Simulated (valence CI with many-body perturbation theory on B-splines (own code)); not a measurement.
**Forbidden lines of Fm26+**

Calculated by relativistic CI+MBPT: six valence electrons over a frozen Dirac-Fock core [Xe] 4f14, a basis of 7 s, 7 p, 8 d, 6 f, 4 g, 1 h functions for each j, with the one-electron correlation potential Σ1, the two-electron term Σ2, the three-electron term Σ3, Breit, model QED; selected CI, second order for the rest, scaled by the run's own slope (own B-spline code, finite nucleus).

The last digits are not significant, and no measured levels were compared; by estimate large intervals hold to a few tenths of a per cent, small ones and those within an open d or f shell to about a per cent. Not all symmetries were solved, so the list stops early. Among the levels kept, up to 560 cm⁻¹ of a level comes from second order outside the variational space, and about a tenth of that is noise between levels of different J, which matters for small intervals. Only levels of the ground parity were solved; by the run's estimate the other parity begins above the list, which can be wrong where configurations are misplaced.

Lines 1 to 5 of 5 in falling wavelength, among levels below 138620 cm⁻¹, chosen from the decays that carry over 1 % of a level's rate. Wavelengths and rates use the calculated energies. Electric multipoles are in the length gauge, E1 and E2 with the static RPA response of the core. S is in atomic units (e²a₀⁴ for E2 and M2, e²a₀⁶ for E3), for M1 in squared Bohr magnetons. Weak lines are less certain than strong ones. Lines between different terms over intervals too small for the method are left out, as are lines whose strength nearly cancels.

Levels are named by their leading jj configuration (3d3/2^4 stands for four electrons in 3d with j = 3/2), which in mixed levels can hold well under half, so a name can repeat and another be missing.

| λ vac (nm) | Upper | Lower | Type | A (s⁻¹) | S (a.u.) |
| --- | --- | --- | --- | --- | --- |
| 682.7 | (5d3/2^4 5d5/2^2) J=2 | (5d3/2^4 5d5/2^2) J=4 | E2 | 2.82e-03 | 1.87e-01 |
| 273.7 | (5d3/2^4 5d5/2^2) J=0 | (5d3/2^4 5d5/2^2) J=2 | E2 | 1.01e+00 | 1.39e-01 |
| 87.47 | (5d3/2^3 5d5/2^3) J=3 | (5d3/2^4 5d5/2^2) J=2 | M1 | 1.43e+04 | 2.49e+00 |
| 77.54 | (5d3/2^3 5d5/2^3) J=3 | (5d3/2^4 5d5/2^2) J=4 | M1 | 4.15e+04 | 5.02e+00 |
| 75.28 | (5d3/2^3 5d5/2^3) J=4 | (5d3/2^4 5d5/2^2) J=4 | M1 | 5.17e+04 | 7.35e+00 |

Run time: the run behind this needed 37 min of wall time on one thread of Intel Xeon at 2.3 GHz. The host was shared with other jobs.
